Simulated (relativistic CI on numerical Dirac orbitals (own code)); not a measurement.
# One change at a time: Rf45+

Base calculation: Dirac-Coulomb-Breit CI, orbitals from a KLI potential per configuration, model QED, unscaled Slater integrals.

Configuration list (outside the closed core [Ar] 3d10): 4s2 4p6 4d10 4f13, 4s2 4p6 4d9 4f14, 4s2 4p6 4d10 4f12 5s, 4s2 4p6 4d10 4f11 5s2, 4s2 4p6 4d10 4f12 5p, 4s2 4p5 4d10 4f14, 4s2 4p6 4d10 4f11 5s 5p, 4s2 4p6 4d10 4f12 5d, 4s2 4p6 4d9 4f13 5s, 4s2 4p6 4d10 4f11 5p2, 4s2 4p6 4d10 4f11 5s 5d, 4s2 4p6 4d9 4f12 5s2, 4s 4p6 4d10 4f14, 4s2 4p6 4d8 4f14 5s, 4s2 4p6 4d10 4f12 5f, 4s2 4p6 4d10 4f11 5p 5d, 4s2 4p6 4d9 4f12 5s 5p, 4s2 4p6 4d9 4f13 5p, 4s2 4p6 4d10 4f12 6s, 4s2 4p6 4d8 4f14 5p, 4s2 4p6 4d10 4f12 5g, 4s2 4p6 4d10 4f11 5d2, 4s2 4p6 4d9 4f12 5p2, 4s2 4p6 4d8 4f13 5s2, 4s2 4p6 4d10 4f12 6p, 4s2 4p6 4d9 4f13 5d, 4s2 4p5 4d10 4f12 5s2, 4s2 4p6 4d8 4f14 5d, 4s2 4p6 4d10 4f12 6d, 4s2 4p5 4d10 4f13 5s, 4s2 4p5 4d9 4f14 5s, 4s2 4p6 4d10 4f12 7s, 4s2 4p6 4d9 4f13 6s, 4p6 4d10 4f14 5s. Levels of other configurations are missing.

Variants: (1) non-relativistic limit; (2) only the first 3 configurations. Shifts of the energy above 4s2 4p6 4d10 4f13 2F°_7/2, in eV, for the lowest level and the first level of each name with at least 55 % of one term (blank where a level changes its place among those of its configuration and J or its character, or is not in the variant):

```tsv
Level	Base	Δ(1)	Δ(2)
4s2 4p6 4d10 4f13 2F°_7/2	0.000	0.000	0.000
4s2 4p6 4d10 4f13 2F°_5/2	24.698	-24.698	-0.012
4s2 4p6 4d10 4f12 5s 4H_13/2	329.911	+284.758	+0.197
4s2 4p6 4d10 4f12 5s 2H_11/2	331.859		+0.266
4s2 4p6 4d10 4f12 5s 4F_9/2	332.090		+0.428
4s2 4p6 4d10 4f12 5s 4H_9/2	354.613		+0.285
4s2 4p6 4d10 4f12 5s 4H_11/2	354.620		+0.173
4s2 4p6 4d10 4f12 5s 4F_7/2	356.552	+260.839	+0.435
4s2 4p6 4d10 4f12 5s 4F_5/2	357.876		+0.449
4s2 4p6 4d10 4f12 5s 4P_5/2	363.916		+0.602
4s2 4p6 4d10 4f12 5s 2I_13/2	365.678	+262.369	+0.232
4s2 4p6 4d10 4f12 5s 2I_11/2	365.817	+262.231	+0.343
4s2 4p6 4d10 4f12 5s 4P_3/2	368.136	+259.619	+0.735
4s2 4p6 4d10 4f12 5s 2P_1/2	369.509	+260.476	+0.716
4s2 4p6 4d10 4f12 5s 4H_7/2	379.974		+0.363
4s2 4p6 4d10 4f12 5s 2S_1/2	402.061	+243.208	+1.309
4s2 4p6 4d10 4f12 5p 4G°_11/2	425.733	+260.637	
4s2 4p6 4d9 4f14 2D_5/2	456.271	-29.650	+1.046
4s2 4p6 4d10 4f12 5p 2K°_13/2	461.306		
4s2 4p6 4d10 4f12 5p 2H°_11/2	462.052		
4s2 4p6 4d9 4f14 2D_3/2	543.119	-116.498	+1.268
4s2 4p6 4d10 4f12 5p 4I°_15/2	601.459	+87.693
```

At this charge energies of transitions that change n are usually good to better than 1 %, and those within a shell (Δn = 0) to a few per cent.

Ionisation energy from the two ground configurations alone: base 2335.02 eV.

LS names give the leading component of a level, which can be under half, so a name can repeat, a term be missing and a line seem to break the LS rules.

Cost: 3 timed runs behind this needed 0.16 to 13 s of wall time each, on one thread (processor not recorded).
